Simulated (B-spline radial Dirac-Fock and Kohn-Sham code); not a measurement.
X-ray scattering factor of Fm⁶³⁺

System: the Fm⁶³⁺ ion, [Kr] 4d1.

Input of the calculation (task.json; shells as n, l, electrons):

```json
{"items": [{
  "Z": 100,
  "q": 63,
  "cfg": [[1, 0, 2], [2, 0, 2], [2, 1, 6], [3, 0, 2], [3, 1, 6], [3, 2, 10], [4, 0, 2], [4, 1, 6], [4, 2, 1]],
  "A": 257,
  "rrms": 5.8852,
  "do": ["scatter"],
  "s": [0.0, 0.05, 0.1, 0.15, 0.2, 0.25, 0.3, 0.35, 0.4, 0.45, 0.5, 0.6, 0.7, 0.8, 0.9, 1.0, 1.1, 1.2, 1.4, 1.6, 1.8, 2.0, 2.5, 3.0, 3.5, 4.0, 5.0, 6.0],
  "pz": [0, 0.1, 0.2, 0.3, 0.4, 0.5, 0.6, 0.8, 1.0, 1.2, 1.4, 1.6, 1.8, 2.0, 2.5, 3.0, 4.0, 5.0, 7.0, 10.0, 15.0, 20.0, 30.0, 40.0, 60.0, 100.0],
  "hv_scatter": [2000, 10000, 20000, 30000, 50000, 100000, 200000, 500000]
}]}
```

Run with: `python xray_run.py task.json out`

Level of theory: Dirac-Fock orbitals of the configuration average with a finite nucleus; an atomic code on a B-spline grid. f₀ is the Fourier transform of the spherical electron density, S the Waller-Hartree incoherent function, and s = sin θ/λ.

```csv
s (Å⁻¹),f₀,S
0,37.000,0.000
0.05,36.980,0.019
0.1,36.920,0.078
0.15,36.821,0.174
0.2,36.683,0.307
0.25,36.506,0.476
0.3,36.293,0.679
0.35,36.044,0.913
0.4,35.760,1.178
0.45,35.443,1.470
0.5,35.094,1.786
0.6,34.312,2.482
0.7,33.428,3.246
0.8,32.460,4.055
0.9,31.426,4.893
1,30.345,5.743
1.1,29.234,6.595
1.2,28.109,7.438
1.4,25.880,9.079
1.6,23.753,10.639
1.8,21.795,12.107
2,20.038,13.476
2.5,16.502,16.436
3,13.891,18.790
3.5,11.804,20.742
4,10.037,22.463
5,7.372,25.402
6,5.834,27.731
```

f₀ starts at the number of electrons, 37, and has fallen to half at s ≈ 2.22 Å⁻¹. The sum of ⟨r²⟩ over the electrons is 1.084 bohr².
